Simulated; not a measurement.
All-electron atom: neutral silver in [Kr] 4d8 5s1 4f2 (not the ground configuration).

Method: scalar-relativistic Kohn-Sham, PBEsol, spin-polarised, spherical densities, finite nucleus; open shells are filled with parallel spins first (spin-orbit coupling, left out, can overturn this in heavy ions); Fermi nuclear charge, rms radius 4.5454 fm; computed with a radial shooting solver on a logarithmic mesh with Libxc functionals.

Energy parts (hartree):
part                        energy
total                  -5312.19808
kinetic                 5518.28706
electron-nucleus      -12808.32705
Hartree                 2123.56744
exchange-correlation    -145.72553

Orbitals (lengths in bohr, moments of r in powers of bohr; r(90%) holds 90 % of the orbital's charge):
1s up: occ. 1; eigenvalue (hartree) -931.1230; r(90%) 0.0558
1s down: occ. 1; eigenvalue (hartree) -931.1216; r(90%) 0.0558
2s up: occ. 1; eigenvalue (hartree) -137.8166; r(90%) 0.209
2s down: occ. 1; eigenvalue (hartree) -137.8013; r(90%) 0.209
2p up: occ. 3; eigenvalue (hartree) -123.7280; r(90%) 0.192
2p down: occ. 3; eigenvalue (hartree) -123.7161; r(90%) 0.192
3s up: occ. 1; eigenvalue (hartree) -25.92545; r(90%) 0.543
3s down: occ. 1; eigenvalue (hartree) -25.91597; r(90%) 0.543
3p up: occ. 3; eigenvalue (hartree) -21.29947; r(90%) 0.554
3p down: occ. 3; eigenvalue (hartree) -21.28893; r(90%) 0.553
3d up: occ. 5; eigenvalue (hartree) -14.00010; r(90%) 0.547
3d down: occ. 5; eigenvalue (hartree) -13.98530; r(90%) 0.547
4s up: occ. 1; eigenvalue (hartree) -4.30587; r(90%) 1.31
4s down: occ. 1; eigenvalue (hartree) -4.24657; r(90%) 1.31
4p up: occ. 3; eigenvalue (hartree) -2.95433; r(90%) 1.46
4p down: occ. 3; eigenvalue (hartree) -2.89255; r(90%) 1.46
4d up: occ. 5; eigenvalue (hartree) -1.01643; r(90%) 1.99
4d down: occ. 3; eigenvalue (hartree) -0.94911; r(90%) 1.98
4f up: occ. 2; eigenvalue (hartree) -0.02470; r(90%) 14.8
5s up: occ. 1; eigenvalue (hartree) -0.63405; r(90%) 3.53
5s down: occ. 0; eigenvalue (hartree) -0.56670; r(90%) 3.61
5p up: occ. 0; eigenvalue (hartree) -0.37678; r(90%) 4.35
5p down: occ. 0; eigenvalue (hartree) -0.32030; r(90%) 4.57
5d up: occ. 0; eigenvalue (hartree) -0.10513; r(90%) 8.48
6s up: occ. 0; eigenvalue (hartree) -0.13957; r(90%) 9.06

The highest occupied level is 4f up at -0.672 eV. The configuration is held as typed, so some empty levels lie below it. Summed over all electrons, <r^2> = 266.1 bohr^2, which gives a Langevin (diamagnetic) susceptibility term of -211 x 10^-6 cm^3/mol. The electron density at the nucleus is 1.492e+05 e/bohr^3 (large components only).

The calculation behind this took 0.23 s of wall time on one thread (processor not recorded).
